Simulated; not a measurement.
The same path of CH2BCl2F (7 atoms, charge 0, multiplicity 1) was run twice with different band settings. The coordinate that changes most is the dihedral Cl3–B2–C4–Cl5.

Method: RKS PBE0-D4/cc-pVDZ.

Relaxed end points:

```xyz
7
Properties=species:S:1:pos:R:3
F 1.694 -0.966 0.031
B 0.398 -0.773 0.192
Cl -0.558 -2.107 0.830
C -0.319 0.575 -0.154
Cl 0.776 1.830 -0.796
H -0.815 0.976 0.744
H -1.115 0.398 -0.894
```

```xyz
7
Properties=species:S:1:pos:R:3
F -0.783 -1.684 0.658
B 0.166 -0.842 0.253
Cl 1.813 -1.420 0.237
C -0.290 0.598 -0.171
Cl 0.999 1.689 -0.731
H -0.800 1.076 0.681
H -1.043 0.515 -0.972
```

Common settings: movable images 7; climbing image yes; spring 5.0 eV/Å²; optimiser quadratic models (default); start path through a guess of the saddle point; end points relaxed.

| run | force threshold | iteration limit |
| --- | --- | --- |
| 1 | 0.03 eV/Å | 49 |
| 2 | 0.2 eV/Å | 60 |

Q: What does each run give, and how far can it be trusted?

A: Run 1: converged after 10 iterations, highest image 0.054 eV above the first end. Beside the main top the profile has a ripple of under 15 meV (maxima at images 3, 6), which may be a very shallow well or noise. A vibrational analysis at the climbing image gives one clearly imaginary mode, 47i cm⁻¹: a first-order saddle point.
Run 2: converged after 9 iterations, highest image 0.053 eV above the first end. The threshold of 0.2 eV/Å is loose, so the images may lie well off the minimum-energy path. Beside the main top the profile has a ripple of under 15 meV (maxima at images 3, 6), which may be a very shallow well or noise. Another band between the same ends (7 images) ends at a top of the same energy, where a vibrational analysis finds 1 clearly imaginary mode.

Wall-clock times: PBE0-D4/cc-pVDZ relaxation (2 runs, 7 atoms), 28 to 67 s each; PBE0-D4/cc-pVDZ vibrational analysis, 81 s; PBE0-D4/cc-pVDZ path search (2 runs, 7 atoms), 3.2 to 3.6 min each. They ran on one thread of AMD EPYC 7R13 (Zen 3). Launch command: `dft run input.yaml --threads 1 --pin off --max-ram 2048MiB --backend cpu --events-out ev --progress --plain --runs-dir out`. This isn't a like-for-like benchmark. The hosts were shared with other jobs. The program was a development build.
